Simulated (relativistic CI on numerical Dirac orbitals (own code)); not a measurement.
Method of calculation: Dirac-Coulomb-Breit CI, orbitals from a KLI potential per configuration, a model potential for QED, unscaled Slater integrals (own radial code, finite nucleus).

The strongest absorption lines from the ground level of an ion, among the configurations computed and to levels below about 6940 eV (vacuum wavelength in nm, gf): 0.23489 (0.54), 0.26584 (0.065), 0.27912 (1.7), 0.28422 (0.13), 0.33024 (0.4), 0.97374 (0.76), 2.1725 (0.52), 3.8403 (0.013).

Question: Which ion is it?
A. Th74+
B. Pt60+
C. Th72+
D. No84+

Answer: C. Th72+ has 18 electrons and the ground level 3s²3p⁶ ¹S0; the strongest line goes to 3s²3p⁵4d ¹P°1. The pattern of lines fixes the number of electrons, and along that sequence the line energies rise steadily with the charge (about as its square where n changes within one kind of shell, about linearly where n is kept but much faster in heavy ions where fine structure, which grows about as Z⁴, sets the gap, and irregularly where shells cross), which fixes Z. Configurations outside the model, such as inner-shell arrays, can give stronger lines. At this charge energies of transitions that change n are usually good to better than 1 %, and those within a shell (Δn = 0) to a few per cent.

LS names give the leading component of a level, which can be under half, so a name can repeat, a term be missing and a line seem to break the LS rules.

Run time: the calculation behind this needed 2.5 s of wall time on one thread of Arm Neoverse N1. The host was shared with other jobs, which can slow a run.
